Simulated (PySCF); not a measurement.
A PySCF script (with the pyscf-properties extension) for the NMR shieldings of `C[SiH2]C1=CC[SiH2][C@@H]1F`, C₅H₁₁FSi₂, on a GFN2-xTB geometry:

```python
import basis_set_exchange as bse
import numpy as np
from pyscf import gto, dft
from pyscf.prop import nmr

atoms = """
C    -2.778600   -1.043267   -0.416656
Si   -1.914179    0.640746   -0.540788
C    -0.048668    0.434014   -0.337768
C     0.838533    0.491729   -1.325019
C     2.301104    0.282188   -1.057649
Si    2.380686   -0.212351    0.781231
C     0.512057    0.176130    1.037526
F    -0.163525   -0.879071    1.653049
H    -2.496637   -1.691828   -1.241822
H    -3.858476   -0.929711   -0.439513
H    -2.515337   -1.550469    0.506729
H    -2.159939    1.249917   -1.855856
H    -2.390539    1.545341    0.515861
H     0.535847    0.698037   -2.342150
H     2.701529   -0.468914   -1.740732
H     2.847509    1.203375   -1.270523
H     2.642157   -1.632321    1.004165
H     3.240158    0.655470    1.588696
H     0.316517    1.040234    1.684759
"""
names = dict.fromkeys(["C", "Si", "F", "H"], "pcSseg-1")
basis = {el: gto.basis.parse(bse.get_basis(n, elements=[el], fmt="nwchem")) for el, n in names.items()}
mol = gto.M(atom=atoms, basis=basis, charge=0, verbose=0)
mf = dft.RKS(mol, xc="PBE0")
mf.grids.level = 2
mf.grids.alignment = dft.numint.BLKSIZE   # the property module wants whole blocks of grid points
mf.conv_tol = 1e-9
mf.kernel()

calc = nmr.RKS(mf)   # GIAO
C = mf.mo_coeff
Co = C[:, mf.mo_occ > 0]
resp = mf.gen_response(singlet=True, hermi=2)
def vind(x):   # induced exchange potential for any number of trial vectors
    d = np.einsum("pi,xij,qj->xpq", C, 2 * x.reshape(-1, C.shape[1], Co.shape[1]), Co, optimize=True)
    return np.einsum("xpq,pi,qj->xij", resp(d - d.transpose(0, 2, 1)), C, Co, optimize=True).ravel()
mo1, _ = nmr.rhf.solve_mo1(calc, with_cphf=vind)
sigma = calc.kernel(mo1)
for i, s in enumerate(sigma):   # ppm
    w = np.linalg.eigvalsh((s + s.T) / 2)
    print("%2d %-2s iso %8.1f  s11 %8.1f  s22 %8.1f  s33 %8.1f" % (i, mol.atom_pure_symbol(i), w.mean(), *w))
```

Q: What are the results?

A: 
```
 0 C  iso    190.2  s11    185.4  s22    187.9  s33    197.4
 1 Si iso    393.9  s11    369.2  s22    393.5  s33    419.0
 2 C  iso     34.7  s11    -68.2  s22     27.3  s33    144.9
 3 C  iso     33.6  s11    -75.1  s22     42.1  s33    133.7
 4 C  iso    167.1  s11    149.4  s22    156.3  s33    195.6
 5 Si iso    381.6  s11    339.6  s22    381.3  s33    424.1
 6 C  iso     86.5  s11     41.5  s22     80.5  s33    137.6
 7 F  iso    407.3  s11    364.5  s22    410.0  s33    447.5
 8 H  iso     31.4  s11     27.2  s22     29.3  s33     37.8
 9 H  iso     31.6  s11     27.1  s22     27.8  s33     39.9
10 H  iso     31.0  s11     25.6  s22     30.3  s33     37.2
11 H  iso     27.2  s11     23.7  s22     26.0  s33     32.0
12 H  iso     27.1  s11     24.0  s22     25.5  s33     31.8
13 H  iso     25.2  s11     22.1  s22     24.8  s33     28.7
14 H  iso     29.7  s11     25.4  s22     27.2  s33     36.6
15 H  iso     29.9  s11     25.6  s22     27.2  s33     36.9
16 H  iso     27.4  s11     24.3  s22     25.2  s33     32.5
17 H  iso     27.3  s11     24.0  s22     24.9  s33     33.0
18 H  iso     25.7  s11     24.1  s22     25.7  s33     27.2
```

These numbers come from an equivalent density-fitted implementation of the same equations, which agrees with the script to about 0.01 ppm for H and up to a few tenths of a ppm for heavy atoms, so last digits may differ.

Q: Turn these shieldings into chemical shifts. Chemical shifts δ = σref − σ; ¹³C (σref 186.93), ²⁹Si (σref 349.16), ¹H (σref 31.72) vs TMS; CFCl3 for ¹⁹F (σref 170.95), all at this level.

A: Averaging equivalent atoms: C 3: 153.4; C 2: 152.3; C 6: 100.4; C 4: 19.8; C 0: -3.3; Si 5: -32.5; Si 1: -44.7; F 7: -236.4; H 13: 6.53; H 18: 6.05; H 12: 4.59; H 11: 4.48; H 17: 4.40; H 16: 4.37; H 14: 1.99; H 15: 1.81; H 8/9/10: 0.35 ppm. Unscaled 19F shifts against computed CFCl3 carry errors that often reach 10 to 50 ppm.

Size and cost of the density-fitted run: 205 basis functions, 78 s wall time on 1 thread of an Arm Neoverse N1, shared host; peak memory 0.86 GiB.
